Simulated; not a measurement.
A made-up structure of CH3BS2, singlet:

S1  (-2.052, 0.556, 1.002)
B2  (-0.455, -0.003, 0.610)
C3  (0.774, -0.546, 0.273)
S4  (0.634, -1.077, -1.415)
H5  (-1.840, 1.860, 0.734)
H6  (-3.146, 0.365, 1.787)
H7  (1.258, -0.053, -2.034)
(Å)

It is relaxed with PBE-D4/def2-SVP and then PBE0-D4/def2-TZVP. Atoms count as bonded within 1.22 times the sum of their covalent radii (H–H: 0.88 Å). The end point is not checked to be a true minimum.

Problem. Does its bonding change? (A judgement: the text doesn't fix the answer.)

Solution. By the calculation: No: no bond forms or breaks.

Where it ends: The first stage lowers the energy by 2.56 eV in 17 steps. It ends as CH₃BS₂ ([SH][C][B][SH2]):
```csv
atom,x (Å),y (Å),z (Å)
S1,-2.4026,0.5498,1.0431
B2,-0.9906,0.0771,0.1373
C3,-0.0442,-0.4044,-0.6431
S4,1.0344,-1.0996,-1.6873
H5,-2.4871,1.9142,1.0675
H6,-2.1114,0.5242,2.3789
H7,2.1751,-0.4590,-1.3386
```

Labels in which every atom is bracketed show which atoms are joined, not bond orders.

For scale, one of the runs: PBE0-D4/def2-TZVP relaxation, 154 basis functions, launched by `dft run in.yaml --threads 2 --pin off --events-out ev --progress --plain --max-ram 4352MiB`. The run took about 34 s on 2 CPU threads of an Arm Neoverse V1 (shared host).
